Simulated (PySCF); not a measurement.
Isomers of C7H11 (doublet state), one GFN2-xTB conformer each. Single-point energies are computed at B3LYP/pcH-1 (PySCF, gas phase, no added dispersion term), electronic only. GFN2-xTB treats the open shell by occupation alone, and not every SCF solution was tested for stability.

| SMILES | GFN2-xTB relative energy (kJ/mol) |
| --- | --- |
| C=C([CH]C)C1CC1 | 70.9 |
| C[CH]CC#CCC | 155.5 |
| C[C]1C[C@@H]2C[C@@H]2C1 | 0.0 |
| [CH2]CCCC=C=C | 209.9 |
| CC1=CC[CH][C@H]1C | 17.9 |
| [CH2]C1(C2CC2)CC1 | 119.3 |
| [CH]=C=C(C)CCC | 106.8 |
| C=C(CC)[C@@H]1[CH]C1 | 181.4 |
| [CH2]CC#CCCC | 177.8 |

Conformers: `[CH2:1]=[C:2]([CH:3][CH3:4])[CH:5]1[CH2:6][CH2:7]1` (doublet state) with C1–C2–C3–C4 -1°, C1–C2–C5–C6 -142°; `[CH3:1][CH:2][CH2:3][C:4]#[C:5][CH2:6][CH3:7]` (doublet state) with C1–C2–C3–C4 87°; `[CH3:1][C:2]1[CH2:3][C@@H:4]2[CH2:5][C@@H:6]2[CH2:7]1` (doublet state) with C1–C2–C3–C4 -176°, C2–C3–C4–C5 57°, C3–C4–C5–C6 -98°, C4–C5–C6–C7 98°; `[CH2:1][CH2:2][CH2:3][CH2:4][CH:5]=[C:6]=[CH2:7]` (doublet state) with H–C1–C2–C3 108° and -65°, C1–C2–C3–C4 177°, C2–C3–C4–C5 -65°, C3–C4–C5–C6 119°; `[CH2:1][C:2]1([CH:3]2[CH2:4][CH2:5]2)[CH2:6][CH2:7]1` (doublet state) with H–C1–C2–C3 1° and 180°, C1–C2–C3–C4 -98°; `[CH:1]=[C:2]=[C:3]([CH3:4])[CH2:5][CH2:6][CH3:7]` (doublet state) with C2–C3–C5–C6 106°, C3–C5–C6–C7 -63°; `[CH2:1]=[C:2]([CH2:3][CH3:4])[C@@H:5]1[CH:6][CH2:7]1` (doublet state) with C1–C2–C3–C4 -116°, C1–C2–C5–C6 -52°; `[CH2:1][CH2:2][C:3]#[C:4][CH2:5][CH2:6][CH3:7]` (doublet state) with H–C1–C2–C3 80° and -83°, C4–C5–C6–C7 63°.

**Question.** What does B3LYP/pcH-1 give for the same structures?

**Answer.** 
```csv
SMILES,B3LYP/pcH-1 E (Eh),B3LYP/pcH-1 (kJ/mol),GFN2-xTB (kJ/mol),point group
CC1=CC[CH][C@H]1C,-273.32273,0.0,17.9,C1
C[C]1C[C@@H]2C[C@@H]2C1,-273.31145,29.6,0.0,near Cs
C=C([CH]C)C1CC1,-273.30346,50.6,70.9,–
[CH]=C=C(C)CCC,-273.29573,70.9,106.8,C1
C[CH]CC#CCC,-273.27974,112.9,155.5,C1
[CH2]CC#CCCC,-273.27258,131.7,177.8,C1
[CH2]CCCC=C=C,-273.27211,132.9,209.9,C1
[CH2]C1(C2CC2)CC1,-273.26788,144.0,119.3,C1
C=C(CC)[C@@H]1[CH]C1,-273.26469,152.4,181.4,C1
```

GFN2-xTB puts C[C]1C[C@@H]2C[C@@H]2C1 lowest instead; measured from each level's own lowest isomer, the values differ by up to 77.0 kJ/mol ([CH2]CCCC=C=C: 209.9 against 132.9). As drawn, the highest has a three-membered ring, which the lowest lacks. Neighbours under 21 kJ/mol apart (C=C([CH]C)C1CC1 and [CH]=C=C(C)CCC; C[CH]CC#CCC and [CH2]CC#CCCC; [CH2]CC#CCCC and [CH2]CCCC=C=C; [CH2]CCCC=C=C and [CH2]C1(C2CC2)CC1; others) can change places with a better method, another conformer or zero-point energy.

**Question.** As an exercise, what shares would exp(−E/RT) give at 1000 K from these electronic energies alone (no entropy, no degeneracies)?

**Answer.** RT = 8.314 kJ/mol: CC1=CC[CH][C@H]1C 97.0 %, C[C]1C[C@@H]2C[C@@H]2C1 2.8 %, C=C([CH]C)C1CC1 0.2 %, [CH]=C=C(C)CCC under 0.1 %, C[CH]CC#CCC under 0.1 %, [CH2]CC#CCCC under 0.1 %, [CH2]CCCC=C=C under 0.1 %, [CH2]C1(C2CC2)CC1 under 0.1 %, C=C(CC)[C@@H]1[CH]C1 under 0.1 %.

Run times: 9 timed runs behind this (inputs of 18 atoms) took 59 to 76 s of wall time each (median 65 s), on one thread of Arm Neoverse V1 or Arm Neoverse V2. The hosts were shared with other jobs, which can slow a run.
